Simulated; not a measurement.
Species: Tl+. Configuration: [Hg].

Method: scalar-relativistic Kohn-Sham, TASK exchange with Perdew-Wang LDA correlation, spin-unpolarised, spherical densities, finite nucleus; meta-GGA in the generalised Kohn-Sham scheme; Fermi nuclear charge, rms radius 5.4759 fm; computed with a radial shooting solver on a logarithmic mesh with Libxc functionals.

Energy parts (hartree):
total: -20240.7223
kinetic: 22782.8385
electron-nucleus: -50450.8207
Hartree: 7803.1094
exchange-correlation: -375.8495

Orbitals (lengths in bohr, moments of r in powers of bohr; r(max) is where P^2 peaks):
| orbital | occ. | eigenvalue (hartree) | <r^4> | r(max) | <r> |
|---|---|---|---|---|---|
| 1s | 2 | -3149.472 | 3.768e-07 | 0.01004 | 0.01633 |
| 2s | 2 | -562.3920 | 0.00005469 | 0.05816 | 0.06880 |
| 2p | 6 | -483.8781 | 0.00004504 | 0.04833 | 0.06238 |
| 3s | 2 | -134.9388 | 0.001969 | 0.1640 | 0.1777 |
| 3p | 6 | -112.2673 | 0.002186 | 0.1638 | 0.1794 |
| 3d | 10 | -88.65697 | 0.001680 | 0.1335 | 0.1626 |
| 4s | 2 | -30.59992 | 0.04353 | 0.3693 | 0.3922 |
| 4p | 6 | -23.12955 | 0.05833 | 0.3893 | 0.4180 |
| 4d | 10 | -14.31747 | 0.07921 | 0.3957 | 0.4401 |
| 4f | 14 | -4.53952 | 0.1382 | 0.3583 | 0.4676 |
| 5s | 2 | -5.25629 | 1.108 | 0.8097 | 0.8811 |
| 5p | 6 | -3.19113 | 2.043 | 0.9057 | 1.012 |
| 5d | 10 | -0.86995 | 8.851 | 1.111 | 1.375 |
| 6s | 2 | -0.62747 | 55.86 | 2.018 | 2.312 |

The highest occupied level is 6s at -17.074 eV. For comparison, the ionisation energy in NIST's Atomic Spectra Database is 20.428 eV (measured). In exact Kohn-Sham theory the highest level is minus the ionisation energy, but local and semilocal functionals leave it too shallow, through self-interaction and a potential that decays too fast; potentials with the right tail come closer. The density falls to 0.001 e/bohr^3 at r = 3.88 bohr.

Beside tabulated values, note that scalar-relativistic runs lack spin-orbit coupling.

Empty levels of this run are not shown, since the potential may be unsettled where no density lies.

Timing: the calculation behind this took 0.22 s on one thread of Arm Neoverse N1. The host was shared with other jobs.
